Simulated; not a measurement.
`BCC(B)O` → `BCCBO`  (isomerisation)

Gas-phase electronic energies from the program, PBE0-D4/def2-TZVP geometries. CCSD(T)/CBS is the MP2 limit (def2-TZVPP, def2-QZVPP) plus CCSD(T) − MP2 in def2-TZVPP, frozen cores. Each species was taken in one conformer, which may not be the lowest.

| level | ΔE (kcal/mol) |
| --- | --- |
| HF/def2-TZVPP | -54.9 |
| SCS-MP2/def2-QZVPP | -55.2 |

Task: What does CCSD(T)/CBS give? (Estimate.)

Result: Computed: -54.8 kcal/mol. The listed levels differ from it by -0.1, -0.4 kcal/mol.

Largest T1 diagnostic among the species: 0.012.

The D4 term adds +0.8 kcal/mol with B3LYP and +0.4 kcal/mol with PBE0; it sums over pairs of atoms, weighted by their polarisabilities, and B3LYP, whose exchange is more repulsive, gets the larger term.

B3LYP here is the variant with VWN-RPA as its local correlation; programs differ in this.

CCSD(T)/CBS has its own doubt, a few kJ/mol and more with outer-core shells, so smaller differences from it don't rank the levels.

Wall times of runs on species here (13 atoms): PBE0-D4/def2-TZVPP single point (2 runs), 2.1 to 2.8 s each; CCSD(T)/def2-TZVPP single point (2 runs), 2 to 2.9 min each. They ran on 4 threads of Arm Neoverse V2. The hosts were shared, so the times are rough. The program was a development build.
